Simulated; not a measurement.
Consider the substitution at a C–C bond: `CC#CCC` + `NC=[Se]` → `CNC=[Se]` + `C#CCC`.

Calculated with an electronic-structure code (gas phase, PBE0-D4/def2-TZVP geometries, no zero-point term in ΔE). CCSD(T)/CBS adds triple-zeta CCSD(T) − MP2 to the extrapolated MP2 energy (def2 sets, frozen cores). DFT in def2-TZVPP. B3LYP here is the variant with VWN-RPA as its local correlation; programs differ in this. For Se outer-core shells are correlated without core-valence functions, which leaves a few kJ/mol of doubt a bond. Scalar relativity is left out up to krypton. Each species was taken in one conformer, which may not be the lowest.

```json
{"level": "PBE-D4", "ΔE (kJ/mol)": "38.9", "difference from CCSD(T)/CBS": "7.9"}
{"level": "PBE0-D4", "ΔE (kJ/mol)": "39.4", "difference from CCSD(T)/CBS": "8.4"}
{"level": "PBE", "ΔE (kJ/mol)": "41.4", "difference from CCSD(T)/CBS": "10.4"}
{"level": "B3LYP", "ΔE (kJ/mol)": "40.1", "difference from CCSD(T)/CBS": "9.1"}
{"level": "HF/def2-TZVPP", "ΔE (kJ/mol)": "39.5", "difference from CCSD(T)/CBS": "8.5"}
{"level": "SCS-MP2/def2-TZVPP", "ΔE (kJ/mol)": "31.2", "difference from CCSD(T)/CBS": "0.2"}
{"level": "CCSD(T)/def2-TZVPP", "ΔE (kJ/mol)": "31.1", "difference from CCSD(T)/CBS": "0.1"}
{"level": "MP2/def2-QZVPP", "ΔE (kJ/mol)": "31.5", "difference from CCSD(T)/CBS": "0.5"}
{"level": "HF/CBS(def2)", "ΔE (kJ/mol)": "39.1", "difference from CCSD(T)/CBS": "8.1"}
{"level": "MP2/CBS(def2)", "ΔE (kJ/mol)": "31.6", "difference from CCSD(T)/CBS": "0.6"}
{"level": "CCSD(T)/CBS", "ΔE (kJ/mol)": "31.0", "difference from CCSD(T)/CBS": "0"}
```

Largest T1 diagnostic among the species: 0.017.

In def2-TZVPP, CCSD(T) changes the Hartree–Fock value by −8.4 kJ/mol (the triples alone add −1.5 kJ/mol) and MP2 changes it by −7.8 kJ/mol. The D4 term adds −4.1 kJ/mol with B3LYP and −2.0 kJ/mol with PBE0; it sums over pairs of atoms, weighted by their polarisabilities, and B3LYP, whose exchange is more repulsive, gets the larger term.

CCSD(T)/CBS has its own doubt, a few kJ/mol and more with outer-core shells, so smaller differences from it don't rank the levels.

Wall times of runs on species here (6 to 13 atoms): PBE-D4/def2-TZVPP single point (4 runs), 1.5 to 2.1 s each; PBE0-D4/def2-TZVPP single point (4 runs), 1.4 to 2.2 s each; PBE0-D4/def2-TZVP relaxation (4 runs), 8.5 to 17 s each; MP2/def2-QZVPP single point (4 runs), 11 to 20 s each; CCSD(T)/def2-TZVPP single point (4 runs), 32 to 96 s each; PBE0-D4/def2-TZVP vibrational analysis (3 runs), 59 s to 2.7 min each. They ran on 2 to 4 threads of various Arm Neoverse and Intel Xeon processors. The hosts were shared with other jobs. The program was a development build.
